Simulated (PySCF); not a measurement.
# Dipole response of At⁻ (astatine, charge -1)

[Rn], closed-shell 1S. All numbers are calculated (PySCF 2.14, a scalar-relativistic core potential, in aug-cc-pVQZ-PP with one added diffuse shell each of s, p, d, f, g type with ECP60MDF (8s8p6d4f3g, 117 functions)). Coupled (time-dependent) response in atomic units; α is the mean over directions.

| method | mean α (bohr³) | C₆ (like pair) | S(−4) |
| --- | --- | --- | --- |
| UHF | 76.95 | 1184 | 1750 |
| PBE | 100.9 | 1585 | 4433 |
| PBE0 | 88.15 | 1374 | 2774 |

S(−4) is the Cauchy moment in α(ω) = α(0) + S(−4) ω² + …

α(iu) at UHF:

| u (hartree) | α(iu) (bohr³) |
| --- | --- |
| 0 | 76.95 |
| 0.0500 | 72.95 |
| 0.100 | 64.07 |
| 0.200 | 46.28 |
| 0.300 | 33.81 |
| 0.500 | 19.89 |
| 0.750 | 11.93 |
| 1.00 | 8.041 |
| 1.50 | 4.520 |
| 2.00 | 2.987 |
| 3.00 | 1.641 |
| 5.00 | 0.7267 |

For an ion, C₆ is the dispersion term alone; charge-induced terms of lower order in 1/R come first.

Energies and moments cover only the electrons outside the core potential. Spin-orbit coupling, which splits the p, d and f shells strongly at this Z, is absent.
